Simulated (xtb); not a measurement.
Cl$_{3}$Ti, charge +1, singlet, from a rough starting geometry (GFN-xTB shapes and energies of metal compounds can be far from the true ones) (the multiplicity is a formal guess).

The xtb input:
```
$ xtb mol.xyz --gfn 2 --chrg 1 --opt vtight --json

# file mol.xyz
4

Ti     0.18919211     0.60136940     0.39640161
Cl     1.72448438    -0.32375959    -0.39511704
Cl    -0.73148374    -1.01991484     1.37628717
Cl    -1.13996078     0.79064992    -1.25278233
```

Question: What does this run give for the HOMO-LUMO gap, total energy at the end of the optimisation?

Answer: 
The HOMO-LUMO gap comes out as 2.14 eV and the total energy at the end of the optimisation is -14.9363 Eh.
